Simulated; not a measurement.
Two isomers of C3H4Se: A = `C=CC=[Se]`, B = `C#C[Se]C`.

Isolated molecules relaxed with PBE0-D4/def2-TZVP; ΔE leaves out vibrations. CBS: MP2 limit from def2 TZ/QZ plus the TZ coupled-cluster correction, frozen cores. DFT in def2-TZVPP. For Se outer-core shells are correlated without core-valence functions, which leaves a few kJ/mol of doubt a bond. Scalar relativity is left out up to krypton. One conformer a species, not always the lowest.

Problem. Which is lower in electronic energy at CCSD(T)/CBS, and by how much? (An estimate is asked.)

Solution. The calculation gave: A, by 68.3 kJ/mol.

Problem. Give E(B) − E(A) in kJ/mol with LDA (SPW92), r2SCAN-D4, ωB97M-V, PBE-D4, CCSD(T)/def2-SVP, MP2/def2-TZVPP, B2PLYP. (Estimate.)

Solution. The program gave: LDA (SPW92) 82.9, r2SCAN-D4 74.4, ωB97M-V 59.6, PBE-D4 77.4, CCSD(T)/def2-SVP 89.3, MP2/def2-TZVPP 51.9, B2PLYP 65.9. None reverses the order clearly.

Problem. Does the order hold for the free energy at 298.15 K (harmonic terms from PBE0-D4)? (Best estimate.)

Solution. Computed: Yes: G(B) − G(A) = +60.9 kJ/mol, for one conformer each.

Largest T1 diagnostic: 0.018.

From BLYP to BHLYP (50 % exact exchange), in def2-TZVPP and without D4, E(B) − E(A) moves by −6.7 kJ/mol. Leaving LDA and LC-ωPBE aside and taking each functional with its dispersion term where it has one, the values, not all of them listed here, spread over 19.4 kJ/mol, from ωB97X-V to revPBE-D4. LDA lies +6.7 kJ/mol from PBE without D4.

Wall-clock times of runs on species here (8 atoms): revPBE-D4/def2-TZVPP single point (2 runs), 1.6 to 2.4 s each; r2SCAN-D4/def2-TZVPP single point (2 runs), 3.3 to 5.5 s each; wB97X-V/def2-TZVPP single point (2 runs), 7.5 to 9.5 s each; PBE0-D4/def2-TZVP vibrational analysis (2 runs), 1.8 to 2.3 min each. They ran on 2 threads of Arm Neoverse V1 or Intel Xeon 6975P-C. The hosts were shared with other jobs. The program was a development build.
